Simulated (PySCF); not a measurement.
## Identify the compound

An unknown has the formula C5H5P3Si. Its calculated NMR data are:

1H NMR (500 MHz, computed): δ 11.08 (m, 1H), 5.07 (m, 3H), 4.98 (s, 1H).

13C{1H} NMR (computed): δ 196.4 (C), 187.4 (CH), 185.1 (C), 115.1 (CH), 92.3 (C).

PySCF 2.14 calculation with structure optimised with GFN2-xTB and shielding tensors at PBE0/pcSseg-1 (GIAO); non-relativistic, gas phase, averaged over atoms made equivalent by symmetry, fast rotation or ring inversion, one computed conformer.

References, each an isolated molecule treated in the same way: TMS for 1H (σ = 31.72 ppm) and 13C (σ = 186.93 ppm).

Q: Propose a structure and justify it.

A: 
5 carbon signals for 5 carbons: no two carbons are equivalent. Carbon types of the structure: 3 × C, 2 × CH, leaving 3 H on heteroatoms. δC 196.4, 185.1: substituted aromatic carbon. δC 187.4: aromatic CH. δC 115.1: terminal alkyne carbon. δC 92.3: alkyne carbon; the triple bond shields along its axis, which puts it between sp3 and sp2 carbons. δH 11.08: hydrogen on an aromatic CH; it sits in the deshielding region of the aromatic ring current. δH 5.07: hydrogen on a silicon bonded to C. δH 4.98: hydrogen on a terminal alkyne carbon.

These data were computed for SMILES C#Cc1pcpc([SiH3])p1.

This is the structure that produced the data.

Splittings by 31P in the carbon and heteronuclear signals aren't shown, as no couplings were computed. Shifts are as computed. Against solution values, carbons near 30 ppm lie about +3 ppm off and those near 130 ppm about +5 ppm. Of 1211 compounds with measured shifts, 218 miss one by over three times the rms of a fit or turn the order of signals round; such compounds aren't used in these exercises. Multiplicities follow the n + 1 count of equivalent neighbours, as no J values were calculated; m marks all less simple cases, F and P coupling included.

Cost: the PBE0/pcSseg-1 NMR shielding run behind this (14 atoms in its input) took 28 s of wall time on one thread (processor not recorded).
